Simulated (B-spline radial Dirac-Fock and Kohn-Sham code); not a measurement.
**The Fm atom: differential elastic cross section for electrons at 500 eV**

Calculated with a radial finite-basis atomic code, using relativistic (Dirac) partial waves in the static field of the Dirac-Fock atom with Furness-McCarthy exchange, without polarisation or absorption potentials.

Input of the calculation (task.json; shells as n, l, electrons):

```json
{"items": [{
  "Z": 100,
  "q": 0,
  "cfg": [[1, 0, 2], [2, 0, 2], [2, 1, 6], [3, 0, 2], [3, 1, 6], [3, 2, 10], [4, 0, 2], [4, 1, 6], [4, 2, 10], [4, 3, 14], [5, 0, 2], [5, 1, 6], [5, 2, 10], [5, 3, 12], [6, 0, 2], [6, 1, 6], [7, 0, 2]],
  "A": 257,
  "rrms": 5.8852,
  "do": "elastic",
  "energies": [[500, 0]],
  "theta": [0, 1, 2, 3, 5, 7, 10, 15, 20, 25, 30, 40, 50, 60, 70, 80, 90, 100, 110, 120, 130, 140, 150, 160, 170, 180]
}]}
```

Command: `python xray2_run.py task.json out`

| θ (°) | dσ/dΩ (Å²/sr) | Sherman function |
| --- | --- | --- |
| 0 | 53.3 | 0.000 |
| 1 | 51.6 | 0.000 |
| 2 | 46.8 | -0.001 |
| 3 | 40.0 | -0.001 |
| 5 | 25.6 | -0.001 |
| 7 | 14.7 | -0.002 |
| 10 | 6.47 | -0.001 |
| 15 | 2.32 | 0.012 |
| 20 | 1.32 | 0.037 |
| 25 | 0.928 | 0.051 |
| 30 | 0.585 | 0.054 |
| 40 | 0.0725 | -0.124 |
| 50 | 0.136 | -0.083 |
| 60 | 0.297 | 0.053 |
| 70 | 0.162 | 0.160 |
| 80 | 0.00782 | 0.468 |
| 90 | 0.0711 | -0.352 |
| 100 | 0.152 | -0.216 |
| 110 | 0.0810 | -0.237 |
| 120 | 0.00331 | -0.294 |
| 130 | 0.0349 | 0.244 |
| 140 | 0.0545 | 0.136 |
| 150 | 0.00700 | 0.107 |
| 160 | 0.0599 | -0.083 |
| 170 | 0.271 | -0.019 |
| 180 | 0.400 | 0.000 |

The total elastic cross section is 4.19 Å², the first transport cross section 1.07 Å² and the second, weighted with (3/2) sin²θ, 1.47 Å². The mean deflection is ⟨1 − cos θ⟩ = 0.256, and 11 % of the collisions scatter beyond 90°.

On this grid of angles the cross section has minima near 40°, 80°, 120°, 150°, from interference among the few low partial waves with large phase shifts.
